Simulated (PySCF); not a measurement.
**Electronic structure of Es⁶⁹⁺ (einsteinium, charge +69) at the UHF level**

Configuration: [Ar] 3d10 4s2, closed-shell 1S. Computed with PySCF 2.14 in an uncontracted even-tempered set (17 s from 12 bohr⁻², ratio 2.5; 14 p from 16 bohr⁻², ratio 2.5; 7 d from 29 bohr⁻², ratio 2.5; 4 f from 71 bohr⁻², ratio 2.7; 4 g from 110 bohr⁻², ratio 2.7), with the spin-free X2C one-electron Hamiltonian (Gaussian nucleus).

| Quantity | Value |
| --- | --- |
| Total energy | -29426.599199 hartree |
| One-electron energy | -33390.6674 hartree |
| Hartree (Coulomb) energy | 4335.3678 hartree |
| Exchange energy | -371.2995 hartree |
| ⟨S²⟩ | 0.0000 |
| ⟨L²⟩ | 0.000 |
| Sum of ⟨r⟩ | 3.205 bohr |
| Sum of ⟨r²⟩ | 0.5131 bohr² |

```tsv
shell	electrons	mean orbital energy (hartree)	rms radius, mean of both spins (bohr)
1s	2	-5290.56089	0.0136
2s	2	-1159.48056	0.0550
2p	6	-977.31098	0.0529
3s	2	-418.03035	0.138
3p	6	-366.63833	0.144
3d	10	-325.18964	0.132
4s	2	-205.39757	0.278
```

Spin-orbit coupling, which splits the p, d and f shells strongly at this Z, is absent.

Densities and radii are taken from the X2C orbitals without a picture-change correction, which distorts them close to the nucleus.

Spin-orbit constants ζ (cm⁻¹) from the X2C one-electron operator on these orbitals: bare nucleus, nucleus screened by l(l+1)(2l+1)/3 electrons, and screened by the Breit-Pauli mean field of the electrons.

```json
{"shell": "2p", "bare": "25720000", "screened nucleus": "25200000", "mean field": "25070000"}
{"shell": "3p", "bare": "6407000", "screened nucleus": "6277000", "mean field": "6251000"}
{"shell": "3d", "bare": "948300", "screened nucleus": "852500", "mean field": "838300"}
```
